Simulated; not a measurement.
Mulliken charges of `N=[CH][AlH][NH2]` from r2SCAN/def2-TZVPP (PBE0-D4/def2-TZVP geometry).

```
atom   x (Å)   y (Å)   z (Å)  charge (e)
  N1   0.066   1.751  -1.503      -0.304
  C2  -0.423   1.056  -0.550      -0.140
 Al3   0.643  -0.526  -0.042       0.581
  N4   0.029  -1.554   1.260      -0.477
  H5  -0.519   2.560  -1.733       0.142
  H6  -1.374   1.353  -0.074       0.036
  H7   2.003  -0.901  -0.747      -0.137
  H8   0.490  -2.383   1.598       0.152
  H9  -0.825  -1.403   1.773       0.146
```

Q: By hand: the dipole of these point charges (1 e Å = 4.8032 D).

A: Σ q r = (-0.045, -0.276, 0.264) e Å, of length 0.385 e Å = 1.85 D.

Q: How does the dipole of the full density compare? (Estimate.)

A: The calculation gave: (-0.407, -0.096, 0.386) e Å, 2.73 D; the point charges give 0.68 times that, at 48° from its direction.

Point charges leave out the atoms' own dipoles, such as those of lone pairs, and Mulliken's split depends on the basis, so the two needn't agree.

Wall times of runs on this molecule (9 atoms): PBE0-D4/def2-TZVPP single point, 2.1 s; PBE0-D4/def2-TZVP relaxation, 17 s; PBE0-D4/def2-TZVP vibrational analysis, 90 s. They ran on 2 threads of Arm Neoverse V2. The hosts were shared, and the program was a development build.
